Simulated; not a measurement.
A set of 12 reactions (ligand exchange), with CCSD(T)/CBS values in kJ/mol:

| reaction | ΔE |
| --- | --- |
| `O=C[SiH2]CS` + H–F → `O=C[SiH2]F` + CH₃SH | -122.9 |
| `[SiH3]O[CH2][ZnH]` + `[OH][GeH]` → `[SiH3][O][GeH]` + `O[CH2][ZnH]` | 4.4 |
| `[SiH3]C=C([SiH3])[SiH3]` + `[OH][Sn][F]` → `[F][Sn][O][SiH3]` + `[SiH3]/C=C/[SiH3]` | -118.8 |
| `[OH][Ge][Br]` + NH₃ → `[NH2][Ge][Br]` + H₂O | 17.0 |
| `O[Si]O[SiH3]` + `[SH][AlH][SH]` → `[SiH3][S][AlH][SH]` + `O[Si]O` | 34.5 |
| `[SiH3][SiH]1BN1` + `CB1CN1` → `CB1CN1[SiH3]` + `B1N[SiH2]1` | -68.9 |
| `[OH][Ge][Br]` + HBr → `[Br][Ge][Br]` + H₂O | -36.7 |
| `C=C=N[SiH2]Cl` + `NC[SiH3]` → `[SiH3]CN[SiH2]Cl` + `C=C=N` | 3.2 |
| `[SiH3]C=C([SiH3])[SiH3]` + `CO[SiH](O)O` → `CO[SiH](O)O[SiH3]` + `C=C([SiH3])[SiH3]` | -115.7 |
| `O[Si](O)(Cl)Cl` + `O[SiH3]` → `O[Si](Cl)(Cl)O[SiH3]` + H₂O | -24.6 |
| `C[SiH](S)N[SiH3]` + `[OH][In]([OH])[OH]` → `[OH][In]([OH])[O][SiH3]` + `C[SiH](N)S` | -43.3 |
| `[SiH3][SiH2]O[SiH2]S` + `[SiH3]S` → `[SiH3]S[SiH2]S` + `O[SiH2][SiH3]` | 51.6 |

Gas-phase electronic energies from the program, PBE0-D4/def2-TZVP geometries. CCSD(T)/CBS is the MP2 limit (def2-TZVPP, def2-QZVPP) plus CCSD(T) − MP2 in def2-TZVPP, frozen cores. This one scheme is used for every species. Functionals use def2-TZVPP. B3LYP here is the variant with VWN-RPA as its local correlation; programs differ in this. Elements past krypton have def2 core potentials. For Br, Ge, In, Sn outer-core shells are correlated without core-valence functions, which leaves a few kJ/mol of doubt a bond. Scalar relativity is left out up to krypton. One conformer a species, not always the lowest.

(1) Give the mean, mean absolute and largest difference (level minus CCSD(T)/CBS, kJ/mol) for: PBE-D4, r2SCAN-D4, B3LYP-D4, ωB97X-V, PBE, r2SCAN, PBE0, B3LYP, HF/def2-TZVPP, SCS-MP2/def2-TZVPP, CCSD(T)/def2-TZVPP, SCS-MP2/def2-QZVPP, MP2/CBS(def2), CCSD/CBS(def2). (An estimate is asked.)

The largest T1 diagnostic in the set is 0.018, for `[OH][Sn][F]` (customary mark 0.02).

CCSD(T)/CBS is a level of theory with its own doubt, and the functionals carry their triple-zeta basis error, so these figures describe this set and don't rank the functionals.

Results:

(1) Computed: 
| level | mean | mean absolute | largest |
| --- | --- | --- | --- |
| PBE-D4 | 5.2 | 10.5 | 22.6 |
| r2SCAN-D4 | 1.7 | 3.5 | 7.0 |
| B3LYP-D4 | 1.0 | 2.7 | 6.4 |
| ωB97X-V | 1.9 | 3.3 | 9.8 |
| PBE | 4.8 | 8.8 | 23.7 |
| r2SCAN | 1.5 | 3.7 | 8.6 |
| PBE0 | 2.3 | 5.8 | 16.8 |
| B3LYP | 0.3 | 7.1 | -20.4 |
| HF/def2-TZVPP | -6.4 | 17.8 | -37.7 |
| SCS-MP2/def2-TZVPP | -0.4 | 5.8 | -11.0 |
| CCSD(T)/def2-TZVPP | 1.5 | 2.2 | 7.7 |
| SCS-MP2/def2-QZVPP | -1.4 | 5.0 | -11.3 |
| MP2/CBS(def2) | -1.2 | 2.5 | -7.9 |
| CCSD/CBS(def2) | -1.2 | 2.7 | -5.8 |

Wall times of runs on species here (2 to 15 atoms): PBE-D4/def2-TZVPP single point (44 runs), 0.2 to 12 s each on 2 to 4 threads, plus one NVIDIA H100 GPU for 4 of the runs; r2SCAN-D4/def2-TZVPP single point (44 runs), 0.45 to 8.5 s each on 2 to 4 threads, plus one NVIDIA H100 GPU for 4 of the runs; MP2/def2-QZVPP single point (28 runs), 3.7 to 50 s each on 2 to 4 threads, plus one NVIDIA H100 GPU for 4 of the runs; PBE0-D4/def2-TZVP vibrational analysis (31 runs), 0.8 s to 4.6 min each on 2 to 4 threads, plus one NVIDIA H100 GPU for one of the runs. They ran on various AMD EPYC, Arm Neoverse and Intel Xeon processors (where recorded). Some hosts and some GPUs were shared, so the times are rough. The program was a development build.
